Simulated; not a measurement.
Coulomb parameter of the 5d shell of the osmium ion Os2+ in the model configuration [Xe] 4f14 5d4.5 6p1.5, as a second difference U = [E(n + 0.5) + E(n - 0.5) - 2 E(n)] / (0.5)^2 with all orbitals relaxed. "Bare": the charge of the atom changes with n. "Screened": the 6p shell takes up the change at fixed total charge, which measures U(5d,5d) + U(6p,6p) - 2 U(5d,6p). Method: scalar-relativistic Kohn-Sham, r2SCAN, spin-unpolarised, spherical densities, finite nucleus; meta-GGA in the generalised Kohn-Sham scheme; Fermi nuclear charge, rms radius 5.4126 fm; computed with a radial shooting solver on a logarithmic mesh with Libxc functionals. Estimate both.

Answer. U(bare) = 11.778 eV, U(screened by 6p) = 1.936 eV, against the Slater integral F0(5d,5d) = 15.359 eV with frozen orbitals.

Time and hardware: 5 timed runs behind this took 0.15 s of wall time each, on one thread (processor not recorded).
